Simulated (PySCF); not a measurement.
**Electron correlation in Rn²⁺ (radon, charge +2)**

[Xe] 4f14 5d10 6s2 6p4, high-spin 3P determinant. All numbers are calculated (PySCF 2.14, scalar relativity by spin-free X2C-1e, in ANO-RCC-VTZP (8s7p5d3f2g, 93 functions)). Frozen: [Kr] 4d10 4f14; 24 electrons correlated.

```json
{"level": "CCSD", "correlation energy (mhartree)": "-678.44"}
{"level": "(T)", "correlation energy (mhartree)": "-15.07"}
{"level": "CCSD(T)", "correlation energy (mhartree)": "-693.51"}
```

Diagnostics: T1 = 0.0049, D1 = 0.0245, largest double amplitude 0.041.

Q: Is a single reference adequate?

A: Yes, within this model without spin-orbit coupling: T1 lies below 0.03 and no double amplitude reaches 0.07.

Spin-orbit coupling is strong in this species, so the high-spin LS determinant is a model state.
